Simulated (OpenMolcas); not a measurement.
Pa3+ among 8 point charges of -1 e arranged as a square antiprism (D4d), 2.67 Å from the ion, with a polar angle of 55.0° against the regular 57.3°.
```
   2.0208    0.8371    1.5311  -1.00
  -0.8371    2.0208    1.5311  -1.00
  -2.0208   -0.8371    1.5311  -1.00
   0.8371   -2.0208    1.5311  -1.00
   2.0208   -0.8371   -1.5311  -1.00
   0.8371    2.0208   -1.5311  -1.00
  -2.0208    0.8371   -1.5311  -1.00
  -0.8371   -2.0208   -1.5311  -1.00
```

```yaml
Program: OpenMolcas
Method: CASSCF
Basis: ANO-RCC-VTZP [9s8p6d4f2g1h]
Scalar_Hamiltonian: DKH2, point nucleus
Active_space: 2 electrons in 7 orbitals (5f)
State_averaging: 2S+1 = 3 even, 21 roots; 2S+1 = 1 even, 28 roots kept (CI in the orbitals of an earlier block)
Spin-orbit_coupling: RASSI with atomic mean-field integrals over the reference wave functions
```

(1) What is the spin-free ground state?

(2) Where is the first state of the same spin?

(3) What are the lowest two levels with spin-orbit coupling?

(4) What is χT at 300 K, and how does it compare with the textbook value?

Answers

(1) A state of multiplicity 3, 2-fold in its orbital part, 100 % from free-ion H terms; it has the highest spin that f2 allows.

(2) A 2-fold state lies at 58.3 cm-1 above the ground state.

(3) A 2-fold level with g = 0.00, 0.00, 4.85, then a 2-fold level 150.2 cm-1 above it. Their leading multiplicities are 3 (92 %) and 3 (92 %).

(4) Hund's rules give f2 the level 3H4 with g = 0.800, so an isolated free-ion multiplet has χT = g² J(J+1) / 8 = 1.600 cm3 K/mol. The computed 1.535 at 300 K differs by -4 %, through the field's splitting, the mixing of terms and any other multiplet in reach.

This is an electrostatic model: the charges have no orbitals. An unlabelled pair can be two single states that coincide in this model. No measured value stands beside these numbers.

With an even number of electrons the g values are those of a degenerate or nearly degenerate non-Kramers pair.

The OpenMolcas run behind this took 23 s on one thread of Intel Xeon 6975P-C (Granite Rapids). Launch command: `OMP_NUM_THREADS=1 MOLCAS_MEM=2252 MOLCAS_PROJECT=a pymolcas a.inp > a.log`. The host was shared with other jobs, which can slow a run.
